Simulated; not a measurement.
A set of 12 reactions (group exchange), with CCSD(T)/CBS values in kJ/mol:

```
                                                                   reaction     ΔE
            `[SiH3]OC[SiH2]S` + `O=CC(O)F` → `OC(F)[SiH3]` + `O=COC[SiH2]S`   70.2
  `[NH2][SnH]([OH])[Cl]` + `CC(C)=O` → `[CH3][SnH]([NH2])[OH]` + `CC(=O)Cl`  106.6
                          `NC(=O)[SiH2]F` + `CCl` → `NC(=O)[SiH2]CCl` + H–F  139.0
                `C=CS[Si](Cl)(Cl)Cl` + `C#C` → `C#C[Si](Cl)(Cl)Cl` + `C=CS`   20.3
                             `N[SiH](Br)CO` + `C=O` → `N[SiH](C=O)CO` + HBr  132.7
`[CH3][SnH2]/[CH]=C\F` + `[F][GeH3]` → `F/C=[CH]\[GeH2][F]` + `[CH3][SnH3]`   -2.9
`[CH3][AlH][SiH2]S` + `[AlH2][SiH3]` → `[CH3][AlH][SiH2][AlH2]` + `[SiH3]S`  -17.4
                              `FC[TeH]` + `CC(O)O` → `CC(O)(O)[TeH]` + `CF`    6.1
      `[OH][GeH2][GeH3]` + `CC[SiH3]` → `[SiH3]C[CH2][GeH3]` + `[OH][GeH3]`   44.1
       `[NH2][W](=[O])([OH])=[S]` + CH₄ → `[CH3][W]([NH2])(=[O])=[S]` + H₂O   96.0
         `C=C[SiH2]Cl` + `C=[CH][GeH3]` → `C=[CH][GeH2][CH]=C` + `[SiH3]Cl`   20.0
                     `COCBF` + `O=[CH][GaH2]` → `[CH3][GaH][CH]=O` + `OCBF`  -87.8
```

Calculated with an electronic-structure code (gas phase, PBE0-D4/def2-TZVP geometries, no zero-point term in ΔE). CBS: MP2 limit from def2 TZ/QZ plus the TZ coupled-cluster correction, frozen cores. This one scheme is used for every species. Double bonds are as drawn, so ΔE can hold a change between cis and trans. DFT in def2-TZVPP. B3LYP here is the variant with VWN-RPA as its local correlation; programs differ in this. def2 core potentials past Kr. For Br, Ga, Ge, Sn, Te, W outer-core shells are correlated without core-valence functions, which leaves a few kJ/mol of doubt a bond. Scalar relativity is left out up to krypton. Each species was taken in one conformer, which may not be the lowest.

Q: Give the mean, mean absolute and largest difference (level minus CCSD(T)/CBS, kJ/mol) for: r2SCAN-D4, B3LYP-D4, ωB97M-V, r2SCAN, PBE0, HF/def2-TZVPP, MP2/def2-TZVPP, SCS-MP2/def2-TZVPP, CCSD/def2-TZVPP, CCSD(T)/def2-TZVPP, HF/def2-QZVPP, MP2/def2-QZVPP, MP2/CBS(def2), CCSD/CBS(def2). (Best estimate.)

A: Computed: 
```
             level  mean  mean absolute  largest
         r2SCAN-D4   1.0            6.5     18.5
          B3LYP-D4   2.4            5.4     15.3
           ωB97M-V   2.0            3.6      9.1
            r2SCAN   1.2            7.0     19.3
              PBE0   0.7            5.6    -13.6
     HF/def2-TZVPP   9.5           14.2     30.9
    MP2/def2-TZVPP  -1.2            2.9     -8.1
SCS-MP2/def2-TZVPP   0.6            3.9      7.9
   CCSD/def2-TZVPP   0.6            3.8     -8.2
CCSD(T)/def2-TZVPP  -0.8            2.7      6.3
     HF/def2-QZVPP   9.9           14.5     32.9
    MP2/def2-QZVPP  -0.5            2.9      7.0
     MP2/CBS(def2)  -0.3            3.3      9.1
    CCSD/CBS(def2)   1.5            2.3      6.4
```

The largest T1 diagnostic in the set is 0.022, for `[NH2][W](=[O])([OH])=[S]` (customary mark 0.02).

CCSD(T)/CBS is a level of theory with its own doubt, and the functionals carry their triple-zeta basis error, so these figures describe this set and don't rank the functionals.

Wall times of runs on species here (2 to 14 atoms): PBE0-D4/def2-TZVPP single point (48 runs), 0.15 to 9 s each on 2 to 4 threads, plus one NVIDIA H100 GPU for 5 of the runs; r2SCAN-D4/def2-TZVPP single point (48 runs), 0.45 to 10 s each on 2 to 4 threads, plus one NVIDIA H100 GPU for 5 of the runs; CCSD(T)/def2-QZVPP single point (13 runs), 0.75 s to 5.6 min each on 2 to 4 threads, plus one NVIDIA H100 GPU for 2 of the runs; wB97M-V/def2-TZVPP single point (48 runs), 0.55 to 29 s each on 2 to 4 threads, plus one NVIDIA H100 GPU for 5 of the runs; PBE0-D4/def2-TZVP relaxation (48 runs), 0.76 s to 4.2 min each on 2 to 4 threads, plus one NVIDIA H100 GPU for 6 of the runs; PBE0-D4/def2-TZVP vibrational analysis (34 runs), 0.8 s to 4.9 min each on 2 to 4 threads. They ran on various AMD EPYC, Arm Neoverse and Intel Xeon processors (where recorded). Some hosts and some GPUs were shared, so the times are rough. The program was a development build.
